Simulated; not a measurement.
Species: the copper ion Cu2+. Configuration: [Ar] 3d9.

Method: non-relativistic Kohn-Sham, PBEsol, spin-unpolarised, spherical densities, point nucleus; computed with a radial shooting solver on a logarithmic mesh with Libxc functionals.

Energy parts (hartree):
part                       energy
total                 -1637.88400
kinetic                1636.59944
electron-nucleus      -3897.54486
Hartree                 687.96728
exchange-correlation    -64.90585

Orbitals (lengths in bohr, moments of r in powers of bohr):
\begin{tabular}{lrrrrr}
orbital & occ. & eigenvalue (hartree) & <r^4> & <r> & <1/r> \\ \hline
1s & 2 & -322.0756 & 0.00003591 & 0.05294 & 28.49 \\
2s & 2 & -39.12381 & 0.007832 & 0.2389 & 6.188 \\
2p & 6 & -34.42643 & 0.005653 & 0.2079 & 6.153 \\
3s & 2 & -5.00552 & 0.5878 & 0.7208 & 1.964 \\
3p & 6 & -3.54321 & 0.7797 & 0.7499 & 1.835 \\
3d & 9 & -1.09563 & 3.158 & 0.9167 & 1.465 \\
4s & 0 & -0.79927 & 57.41 & 2.307 & 0.5637 \\
4p & 0 & -0.55176 & 125.1 & 2.782 & 0.4616 \\
\end{tabular}

The highest occupied level is 3d at -29.814 eV. For comparison, the ionisation energy in NIST's Atomic Spectra Database is 36.84 eV (measured). In exact Kohn-Sham theory the highest level is minus the ionisation energy, but local and semilocal functionals leave it too shallow, through self-interaction and a potential that decays too fast; potentials with the right tail come closer. The density falls to 0.001 e/bohr^3 at r = 2.91 bohr. The electron density at the nucleus is 1.661e+04 e/bohr^3. Summed over all electrons, <r^2> = 15.55 bohr^2, which gives a Langevin (diamagnetic) susceptibility term of -12.3 x 10^-6 cm^3/mol. Virial ratio -V/T = 2.00078.

Beside tabulated values, note that spin-unpolarised runs miss the spin-polarisation part of the exchange energy of open shells.

Run time: the calculation behind this took 0.09 s on one thread (processor not recorded).
